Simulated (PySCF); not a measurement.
C2H6Al2Cl4, charge +2, singlet, geometry from GFN2-xTB of the parent state (such geometries of metal compounds can be far from the true shape) (a state made from the parent by changing its charge); DF-CAMB3LYP/def2-SVP (PySCF).

PySCF was given this input:
```python
from pyscf import gto, scf, dft

mol = gto.M(
    atom='''
Al    1.28354974   -0.00405151   -0.04293520
Al   -1.28327650    0.00430630   -0.05042458
C     0.00687997    1.75758629   -0.39657645
H     0.87197614    2.30426671    0.01970951
H    -0.85705231    2.30989658    0.01466463
H     0.01070645    1.96950739   -1.47152813
Cl    1.90567531   -0.01135752    1.88696771
Cl    2.56716234   -0.00392659   -1.61095405
C    -0.00453054   -1.75539543   -0.40619720
H    -0.87203976   -2.30432603    0.00202799
H     0.85698869   -2.30995590    0.00707288
H    -0.00206167   -1.96144605   -1.48229355
Cl   -1.91668763    0.00108843    1.87581498
Cl   -2.55768920    0.01276038   -1.62590713
''',
    basis='def2-svp',
    charge=2,
    verbose=4,
)

mf = dft.RKS(mol)
mf.xc = 'camb3lyp'
mf = mf.density_fit(auxbasis='def2-universal-jkfit')
mf.kernel()
```

Question: What does PySCF print? Leave out banner, timings and long lists.

Answer: 
```
PySCF version 2.14.0

[INPUT] verbose = 4
[INPUT] num. atoms = 14
[INPUT] num. electrons = 110
[INPUT] charge = 2
[INPUT] spin (= nelec alpha-beta = 2S) = 0
[INPUT] symmetry False subgroup None
[INPUT] Mole.unit = angstrom
[INPUT] Symbol           X                Y                Z      unit          X                Y                Z       unit  Magmom
[...]
nuclear repulsion = 915.74123631434
number of shells = 78
number of NR pGTOs = 306
number of NR cGTOs = 166
basis = def2-svp
ecp = {}

******** <class 'pyscf.df.df_jk.DFRKS'> ********
method = DFRKS
initial guess = minao
damping factor = 0
level_shift factor = 0
DIIS = <class 'pyscf.scf.diis.CDIIS'>
diis_start_cycle = 1
diis_space = 8
diis_damp = 0
SCF conv_tol = 1e-09
SCF conv_tol_grad = None
SCF max_cycles = 50
direct_scf = False
XC library pyscf.dft.libxc version 7.1.2
    S. Lehtola, C. Steigemann, M. J. T. Oliveira, and M. A. L. Marques,  SoftwareX 7, 1–5 (2018)
XC functionals = camb3lyp
    T. Yanai, D. P. Tew, and N. C. Handy,  Chem. Phys. Lett. 393, 51 (2004)
radial grids:
    Treutler-Ahlrichs [JCP 102, 346 (1995); DOI:10.1063/1.469408] (M4) radial grids

becke partition: Becke, JCP 88, 2547 (1988); DOI:10.1063/1.454033
pruning grids: <function nwchem_prune>
grids dens level: 3
symmetrized grids: False
atomic radii adjust function: <function treutler_atomic_radii_adjust>
small_rho_cutoff = 0
Set gradient conv threshold to 3.16228e-05
Initial guess from minao.
tot grids = 200968
******** <class 'pyscf.df.df.DF'> ********
auxbasis = def2-universal-jkfit
Create RSH-DF object <pyscf.df.df.DF object> for omega=0.33
******** <class 'pyscf.df.df.DF'> ********
auxbasis = auxmol.basis = def2-universal-jkfit
init E= -2405.73201688235
[...]
cycle= 1 E= -2403.65543647335  delta_E= 2.08  |g|=  0.9  |ddm|= 3.77
[...]
cycle= 2 E= -2402.86263516178  delta_E= 0.793  |g|= 1.96  |ddm|=  3.5

WARN: HOMO -0.6913921623175 == LUMO -0.691298668863519

cycle= 3 E= -2403.85118827384  delta_E= -0.989  |g|= 0.611  |ddm|=    2
[...]
cycle= 4 E= -2403.85898171189  delta_E= -0.00779  |g|= 0.547  |ddm|= 1.11
[...]
cycle= 5 E= -2403.97514027754  delta_E= -0.116  |g|= 0.112  |ddm|= 0.771
[...]
cycle= 6 E= -2403.97889145104  delta_E= -0.00375  |g|= 0.0518  |ddm|= 0.15
[...]
cycle= 7 E= -2403.97976681593  delta_E= -0.000875  |g|= 0.00712  |ddm|= 0.0619
[...]
cycle= 8 E= -2403.97997181821  delta_E= -0.000205  |g|= 0.00576  |ddm|= 0.0525
[...]
cycle= 9 E= -2403.97986958653  delta_E= 0.000102  |g|= 0.0049  |ddm|= 0.0219
[...]
cycle= 10 E= -2403.97976596423  delta_E= 0.000104  |g|= 0.00445  |ddm|= 0.0386
[...]
cycle= 11 E= -2403.97975826406  delta_E= 7.7e-06  |g|= 0.00105  |ddm|= 0.0228
[...]
cycle= 12 E= -2403.9797592012  delta_E= -9.37e-07  |g|= 0.000609  |ddm|= 0.00318
[...]
cycle= 13 E= -2403.97975947868  delta_E= -2.77e-07  |g|= 0.000224  |ddm|= 0.00128
[...]
cycle= 14 E= -2403.97975962107  delta_E= -1.42e-07  |g|= 0.000145  |ddm|= 0.00103
[...]
cycle= 15 E= -2403.97975976377  delta_E= -1.43e-07  |g|= 0.000106  |ddm|= 0.00218
[...]
cycle= 16 E= -2403.97975976854  delta_E= -4.77e-09  |g|= 4.52e-05  |ddm|= 0.000216
[...]
cycle= 17 E= -2403.97975976984  delta_E= -1.3e-09  |g|= 1.41e-05  |ddm|= 0.000195
[...]
cycle= 18 E= -2403.97975976964  delta_E= 1.97e-10  |g|= 5.13e-06  |ddm|= 5.78e-05
[...]
Extra cycle  E= -2403.97975977043  delta_E= -7.81e-10  |g|= 1.3e-05  |ddm|= 0.000103
converged SCF energy = -2403.97975977043
```
